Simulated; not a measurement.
Values are calculated unless marked as measured or tabulated.
Q: The mean radii <r> (bohr) of the occupied orbitals of an atom or ion are listed with their occupations. Code: a radial shooting solver on a logarithmic mesh with Libxc functionals. Model: Dirac Kohn-Sham, PBE, spin-unpolarised, spherical densities, finite nucleus; Fermi nuclear charge, rms radius of each element as measured or else 0.836 A^(1/3) + 0.57 fm.

| orbital | occ. | <r> |
|---|---|---|
| 1s1/2 | 2 | 0.01302 |
| 2s1/2 | 2 | 0.05380 |
| 2p1/2 | 2 | 0.04333 |
| 2p3/2 | 4 | 0.05398 |
| 3s1/2 | 2 | 0.1402 |
| 3p1/2 | 2 | 0.1314 |
| 3p3/2 | 4 | 0.1505 |
| 3d3/2 | 4 | 0.1295 |
| 3d5/2 | 6 | 0.1351 |
| 4s1/2 | 2 | 0.3039 |
| 4p1/2 | 2 | 0.3015 |
| 4p3/2 | 4 | 0.3387 |
| 4d3/2 | 4 | 0.3341 |
| 4d5/2 | 6 | 0.3451 |
| 4f5/2 | 6 | 0.3313 |
| 4f7/2 | 8 | 0.3367 |
| 5s1/2 | 2 | 0.6270 |
| 5p1/2 | 2 | 0.6494 |
| 5p3/2 | 4 | 0.7288 |
| 5d3/2 | 4 | 0.8079 |
| 5d5/2 | 6 | 0.8357 |
| 6s1/2 | 2 | 1.379 |
| 6p1/2 | 2 | 1.537 |
| 6p3/2 | 4 | 1.782 |
| 5f5/2 | 6 | 1.264 |
| 6d3/2 | 1 | 2.738 |
| 7p1/2 | 1 | 4.404 |

Name the element and its charge. Open shells, if any, fill j = l - 1/2 first.

A: Z = 95, americium, charge +1: Am+ in [Rn] 5f6 6d1 7p1. The 1s radius gives Z: for a bare nucleus <r> = (2 gamma + 1)/(2Z) with gamma = sqrt(1 - (Z/c)^2), 0.01285 bohr for Z = 95, and screening makes it slightly larger (0.01302 here). The occupations add up to 94, and the charge is Z minus that.

Cost: the calculation behind this needed 0.3 s of wall time on one thread (processor not recorded).
